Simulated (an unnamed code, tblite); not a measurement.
Species of one formula, Hg₁₀Te₁₀ (singlet), each relaxed with PBE-D4/def2-SVP in the unnamed code.

In the def2 sets Hg, Te take a core potential; there is no spin–orbit coupling. The xTB rows come from tblite. Correlated methods freeze 40 core orbitals; core or outer-core shells of Hg, Te are correlated, in sets that lack core-valence functions. Single mean-field runs in def2-SVP, def2-TZVP are fitted with def2-universal-jkfit.

Other spin states weren't relaxed.

A:

Cartesian coordinates in Å:
```
Hg -3.785 -2.025 -0.119
Hg 0.339 3.951 1.263
Hg 2.934 2.052 -0.643
Hg -0.979 -1.786 2.551
Hg 1.929 -2.214 -0.050
Hg 2.027 0.568 2.364
Hg -2.218 1.215 1.505
Hg -0.639 2.389 -1.690
Hg -0.988 -2.985 -2.359
Hg 1.642 -0.240 -3.171
Te 2.952 3.635 1.745
Te -0.235 0.613 3.864
Te -3.941 -0.895 2.355
Te 3.959 -0.404 0.603
Te -2.215 3.876 0.351
Te 1.915 2.509 -3.234
Te -0.116 -3.815 0.912
Te -3.686 -3.295 -2.493
Te 1.727 -2.955 -3.079
Te -0.623 -0.194 -0.674
```

B:

```xyz
20

Hg    2.445    3.318   -0.730
Hg    0.515    3.248    2.800
Hg    1.107    0.121    0.672
Hg   -0.496    2.511   -2.224
Hg    1.162   -0.184   -3.181
Hg    2.716   -2.992   -1.264
Hg   -2.809    1.676    3.543
Hg   -1.604   -1.758    2.279
Hg   -2.046   -1.031   -1.542
Hg   -0.460   -4.378   -0.656
Te    2.888    2.345    1.781
Te    1.710    3.821   -3.266
Te    3.350   -0.348   -1.599
Te   -1.359    0.089   -4.103
Te   -1.653    4.060    4.143
Te    1.049   -2.343    1.954
Te   -4.009   -0.642    2.900
Te   -1.464    1.383    0.113
Te    1.903   -5.553   -1.309
Te   -2.945   -3.342   -0.309
```

Problem. Estimate which lies lowest at each level, and how far above it the others are (kJ/mol).

Solution. 
```tsv
level	A	B
GFN1-xTB	0.0	238.2
GFN2-xTB	0.0	74.8
HF/def2-SVP	66.9	0.0
PBE-D4/def2-SVP	0.0	29.6
PBE-D4/def2-TZVP	0.0	21.9
r2SCAN-D4/def2-TZVP	0.0	4.3
B97M-V/def2-TZVP	0.0	4.5
PBE0-D4/def2-SVP	0.0	19.9
PBE0-D4/def2-TZVP	0.0	11.6
MP2/def2-SVP	0.0	5.5
```
Point groups (tolerance 0.1 Å): A not assigned, B not assigned. From def2-SVP to def2-TZVP the PBE0 values move by up to 8.3 kJ/mol, so results in the small set are rough.

Timing (inputs of 20 atoms), on AMD EPYC 7R13, plus one NVIDIA H100 GPU for 14 of the runs. For example: PBE0-D4/def2-SVP single point in the unnamed code (2 runs), 8 to 13 s each on one NVIDIA H100 GPU, with 5 threads; B97M-V/def2-TZVP single point in the unnamed code (2 runs), 15 to 16 s each on one NVIDIA H100 GPU, with 5 threads; PBE0-D4/def2-TZVP single point in the unnamed code (2 runs), 19 to 20 s each on one NVIDIA H100 GPU, with 5 threads. The hosts and some GPUs were shared with other jobs. The unnamed code was a development build.
